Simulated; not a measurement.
Reactions of `C=C[SiH2][SiH](O)O`.

Program: an electronic-structure code. Geometries: PBE0-D4/def2-TZVP. ΔE: electronic, gas phase. CCSD(T)/CBS is the MP2 limit (def2-TZVPP, def2-QZVPP) plus CCSD(T) − MP2 in def2-TZVPP, frozen cores. This one scheme is used for every species. Functionals use def2-TZVPP. Elements past krypton have def2 core potentials. For Ge, I, Te outer-core shells are correlated without core-valence functions, which leaves a few kJ/mol of doubt a bond. Scalar relativity is left out up to krypton. Each species was taken in one conformer, which may not be the lowest.

```json
{"reaction": "`C=C[SiH2][SiH](O)O` + HCl → `O[SiH](O)[SiH2]Cl` + `C=C`", "ωB97X-V (kJ/mol)": "-91", "CCSD(T)/CBS(def2) (kJ/mol)": "-90"}
{"reaction": "`C=C[SiH2][SiH](O)O` + `C[SiH](O)O` → `C[SiH](O)O[SiH](O)O` + `C=C[SiH3]`", "ωB97X-V (kJ/mol)": "-153", "CCSD(T)/CBS(def2) (kJ/mol)": "-157"}
{"reaction": "`C=C[SiH2][SiH](O)O` + SiH₄ → `O[SiH](O)[SiH2][SiH3]` + `C=C`", "ωB97X-V (kJ/mol)": "-10", "CCSD(T)/CBS(def2) (kJ/mol)": "-11"}
{"reaction": "`C=C[SiH2][SiH](O)O` + `CN(C)[SiH2]S` → `C=C[SiH2][SiH2]S` + `CN(C)[SiH](O)O`", "ωB97X-V (kJ/mol)": "-26", "CCSD(T)/CBS(def2) (kJ/mol)": "-29"}
{"reaction": "`C=C[SiH2][SiH](O)O` + H₂O → `C=C[SiH2]O` + `O[SiH2]O`", "ωB97X-V (kJ/mol)": "-101", "CCSD(T)/CBS(def2) (kJ/mol)": "-100"}
{"reaction": "`C=C[SiH2][SiH](O)O` + HI → `C=C[SiH2]I` + `O[SiH2]O`", "ωB97X-V (kJ/mol)": "-97", "CCSD(T)/CBS(def2) (kJ/mol)": "-106"}
{"reaction": "`C=C[SiH2][SiH](O)O` → `C=C[SiH](O)[SiH2]O`", "ωB97X-V (kJ/mol)": "26", "CCSD(T)/CBS(def2) (kJ/mol)": "26"}
{"reaction": "`C=C[SiH2][SiH](O)O` + `[SiH3][TeH]` → `C=C[Te][SiH3]` + `O[SiH](O)[SiH3]`", "ωB97X-V (kJ/mol)": "34", "CCSD(T)/CBS(def2) (kJ/mol)": "29"}
{"reaction": "`C=C[SiH2][SiH](O)O` + H₂ → `O[SiH](O)[SiH3]` + `C=C`", "ωB97X-V (kJ/mol)": "-24", "CCSD(T)/CBS(def2) (kJ/mol)": "-21"}
{"reaction": "`C=C[SiH2][SiH](O)O` + `[OH][GeH3]` → `O[SiH](O)[O][GeH3]` + `C=C[SiH3]`", "ωB97X-V (kJ/mol)": "-147", "CCSD(T)/CBS(def2) (kJ/mol)": "-152"}
```

Largest T1 diagnostic: 0.013, for `O[SiH](O)[SiH2][SiH3]`.

Wall-clock times of runs on species here (2 to 15 atoms): PBE0-D4/def2-TZVPP single point (24 runs), 0.05 to 6 s each on 2 to 4 threads, plus one NVIDIA H100 GPU for 4 of the runs; PBE0-D4/def2-TZVP vibrational analysis (15 runs), 0.15 s to 4 min each on 2 to 4 threads, plus one NVIDIA H100 GPU for one of the runs. They ran on various AMD EPYC, Arm Neoverse and Intel Xeon processors (where recorded). Some hosts and some GPUs were shared, and the program was a development build.
